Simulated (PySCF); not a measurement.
C₈H₁₁F₃.
Numbering: `[CH2:1]=[C:2]1[CH2:3][C@@H:4]([C:5]([F:6])([F:7])[F:8])[C@@H:9]1[CH2:10][CH3:11]` (hydrogens: H12, H13 on C1; H14, H15 on C3; H16 on C4; H17 on C9; H18, H19 on C10; H20, H21, H22 on C11)

Structure optimised with GFN2-xTB, isolated species.

Q: List the bond lengths, angles and torsions at this level.

A: 
```csv
bond,length (pm),order
C1=C2,131.5,double
C2–C3,150.6,single
C3–C4,154.2,single
C4–C5,150.9,single
"C5–F6, C5–F7, C5–F8",134.4,single
C4–C9,154.9,single
C9–C10,152.4,single
C10–C11,152.4,single
C2–C9,151.2,single
C1–H12,107.6,single
C1–H13,107.7,single
C3–H14,108.8,single
C3–H15,109.0,single
C4–H16,109.1,single
C9–H17,109.4,single
C10–H18,109.2,single
C10–H19,109.1,single
"C11–H20, C11–H21, C11–H22",108.7,single
```

Bonds in one row agree within 1 pm and their mean is given. Orders are formal, as drawn. A selection of angles:
```csv
angle,degrees
C1–C2–C3,133.6
C1–C2–C9,133.7
C3–C2–C9,92.6
C2–C3–C4,88.8
C3–C4–C5,114.9
C3–C4–C9,89.8
C5–C4–C9,115.5
C4–C5–F6,112.4
C4–C5–F7,113.1
F6–C5–F7,106.3
C4–C9–C10,116.2
C2–C9–C4,88.4
C2–C9–C10,116.8
C9–C10–C11,111.9
```

Torsions: C1–C2–C3–C4 -174° (antiperiplanar); C2–C3–C4–C5 -123° (anticlinal); C3–C4–C5–F6 174° (antiperiplanar); C3–C4–C9–C10 123° (anticlinal); C4–C9–C10–C11 74° (synclinal); C1–C2–C9–C4 174° (antiperiplanar).

Of the pairs four or more bonds apart, F7···H17 is among the closest relative to their van der Waals radii: 2.55 Å, 95 % of the sum of Bondi's values. All 3 C–F bonds measure 1.342 to 1.346 Å. The 8 C–C bonds span 1.315 Å (C1=C2, drawn double) to 1.549 Å (C4–C9, drawn single), a spread of 0.234 Å. The 4-membered ring C2–C3–C4–C9 has internal angles of 88.4° to 92.6° (sum 360°, against 360° for a flat polygon); it is almost planar, 0.03 Å rms from its mean plane, widest ring torsion 4°.

Point group: C1 (no symmetry element, even within 0.4 Å). Stationary, but not proved a minimum. The numbers are those of one conformer.

All values are computed, not measured.

The PBE0/pcSseg-1 NMR shielding run behind this (22 atoms in its input) needed 98 s of wall time on one thread (processor not recorded).
